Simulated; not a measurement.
All-electron atom: Ti2+ in [Ar] 3d2. All-electron calculation, scalar-relativistic Kohn-Sham, PBEsol, spin-polarised, spherical densities, point nucleus; open shells are filled with parallel spins first. Program: a radial shooting solver on a logarithmic mesh with Libxc functionals.

Local quantities along the radius. ELF = 1/(1 + alpha^2) is the electron localisation function; alpha = (tau - tau_W)/tau_unif compares the Pauli kinetic energy density with that of the uniform gas (summed over spins). tau is taken from the large components.

```
   r/bohr * ELF (the largest magnitude, 1, reaches the edge; | marks zero)
 0.004781 |                                                      *
 0.005434 |                                                      *
 0.006127 |                                                      *
 0.006963 |                                                      *
 0.007851 |                                                      *
 0.008923 |                                                      *
  0.01006 |                                                      *
  0.01134 |                                                      *
  0.01289 |                                                      *
  0.01454 |                                                      *
  0.01652 |                                                      *
  0.01863 |                                                      *
    0.021 |                                                      *
  0.02387 |                                                      *
  0.02691 |                                                      *
  0.03059 |                                                      *
  0.03449 |                                                      *
  0.03889 |                                                     *
   0.0442 |                                                     *
  0.04983 |                                                   *
  0.05664 |                                                 *
  0.06386 |                                            *
  0.07258 |                                    *
  0.08183 |                          *
  0.09226 |                   *
   0.1049 |              *
   0.1182 |              *
   0.1344 |                 *
   0.1515 |                        *
   0.1708 |                                *
   0.1942 |                                       *
   0.2189 |                                           *
   0.2488 |                                             *
   0.2805 |                                             *
   0.3188 |                                           *
   0.3595 |                                     *
   0.4053 |                        *
   0.4606 |           *
   0.5194 |      *
   0.5903 |        *
   0.6656 |                  *
   0.7504 |                                 *
   0.8529 |                                          *
   0.9616 |                                            *
    1.093 |                                             *
    1.232 |                                           *
    1.389 |                                       *
    1.579 |                               *
     1.78 |                     *
    2.024 |            *
    2.282 |     *
    2.593 |  *
    2.924 |*
    3.297 |*
    3.747 *
    4.224 *
    4.801 *
    5.413 *
```

On this mesh the ELF has minima near r = 0.12, 0.52 bohr, which separate the shells, and maxima near 0.28 (0.84), 1.1 (0.83).

Run time: the run behind this took 0.19 s on one thread (processor not recorded).
